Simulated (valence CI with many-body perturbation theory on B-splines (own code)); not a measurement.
Th⁸⁵⁺: what the settings do

Computed by relativistic CI+MBPT: three valence electrons over a frozen Dirac-Fock core [He], a basis of 6 s, 6 p, 5 d, 3 f, 1 g functions for each j, with the one-electron correlation potential Σ1 (screened to all orders), the two-electron term Σ2, the three-electron term Σ3, Breit, model QED; selected single and double excitations, second order for the rest, scaled by the run's own slope (own B-spline code, finite nucleus).

The last digits are not significant, and no measured levels were compared; by estimate large intervals hold to a few tenths of a per cent, small ones and those within an open d or f shell to about a per cent.

The reference run has the lowest level (2s^2 2p1/2) J=1/2 and an ionisation energy of 29961.2 eV. Its largest variational space holds 3193 state functions.

Levels are named by their leading jj configuration (3d3/2^4 stands for four electrons in 3d with j = 3/2), which in mixed levels can hold well under half, so a name can repeat and another be missing. Letters in brackets count levels of one name in rising energy.

Changed runs:
A. averaging of valence orbitals over low configurations on → off; orbitals per symmetry with explicit Σ2 and valence Breit (the others get mean screening factors) 5 → 3
B. shift of the energy in Σ1 (hartree) 0 → -129.067
C. box radius (bohr) 0.6787 → 1.42
D. Davidson iteration limit 60 → 3 (bad on purpose)

Excitation energies of the reference run in eV, and shifts in cm⁻¹:

```tsv
Level	Reference	A	B	C	D
(2s 2p1/2^2) J=1/2	388.3	+942	+55	+1.2	0
(2s^2 2p3/2) J=3/2	3670.5	-495	-61	-13	0
(2s 2p1/2 2p3/2) J=3/2 [a]	3946.5	-195	-7.4	-11	0
(2s 2p1/2 2p3/2) J=5/2	3989.7	-1167	-7.3	-11	0
(2s 2p1/2 2p3/2) J=1/2	4090.7	-303	-7.4	-11	0
(2s 2p1/2 2p3/2) J=3/2 [b]	4090.8	-404	-7.4	-11	0
(2p1/2^2 2p3/2) J=3/2	4487.9	+1057	+46	-7.5	0
(2s 2p3/2^2) J=5/2	7635.3	-1046	-70	-23	0
(2s 2p3/2^2) J=1/2	7779.9	+293	-70	-23	0
(2s 2p3/2^2) J=3/2	7780.5	-547	-70	-23	0
(2p1/2 2p3/2^2) J=3/2	8090.7	-240	-15	-19	0
(2p1/2 2p3/2^2) J=5/2	8111.7	-785	-15	-19	0
Ionisation energy (eV)	29961.2	-0.14	-0.015	-0.0018	0
```

Run D: The Davidson iterations stopped at their limit.

Timing: 4 timed runs behind this took 6 to 8.2 s of wall time each, on one thread of Arm Neoverse V1. The hosts were shared with other jobs.
